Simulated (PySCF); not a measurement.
## Correlation energy of Fr(43+) (francium, charge +43)

Starting occupation: [Kr] 4d8, 4d3/2 with m_j = -3/2, -1/2, +1/2, +3/2, 4d5/2 with m_j = -1/2, +1/2, +3/2, +5/2. All numbers are calculated (PySCF 2.14, X2C-1e with screened-nucleus spin-orbit coupling, Gaussian nucleus, in an uncontracted even-tempered set (16 s from 5.5 bohr⁻², ratio 2.8; 14 p from 7.2 bohr⁻², ratio 2.8; 9 d from 7.2 bohr⁻², ratio 2.8; 3 f from 31 bohr⁻², ratio 3)). Frozen: [Ar] 3d10; 16 electrons correlated; the 90 highest virtual spinors left out.

MP2 pair energies summed by pair of shells (mhartree):

```tsv
pair	energy	share (%)
4d3/2-4d5/2	-71.07	20.6
4d5/2-4p3/2	-55.90	16.2
4d3/2-4p3/2	-46.41	13.5
4d3/2-4d3/2	-35.66	10.3
4d5/2-4d5/2	-28.18	8.2
4p1/2-4p3/2	-15.41	4.5
4p3/2-4p3/2	-14.41	4.2
4d5/2-4p1/2	-13.18	3.8
4d3/2-4s1/2	-13.12	3.8
4d5/2-4s1/2	-12.92	3.7
4d3/2-4p1/2	-12.61	3.7
4p3/2-4s1/2	-12.25	3.6
4p1/2-4s1/2	-6.02	1.7
4p1/2-4p1/2	-4.29	1.2
4s1/2-4s1/2	-3.17	0.9
```

Total MP2 correlation energy: -344.57 mhartree.

At this charge the one-electron X2C treatment keeps the bare 1/r₁₂, with no two-electron picture change or Breit term. The effect here is smaller than on the frozen 1s shell.

The PySCF run behind this took 0.62 s of wall time on one thread of Intel Xeon Platinum 8375C. The host was shared with other jobs, which can slow a run. Work shared with other runs, such as the integrals, isn't counted.
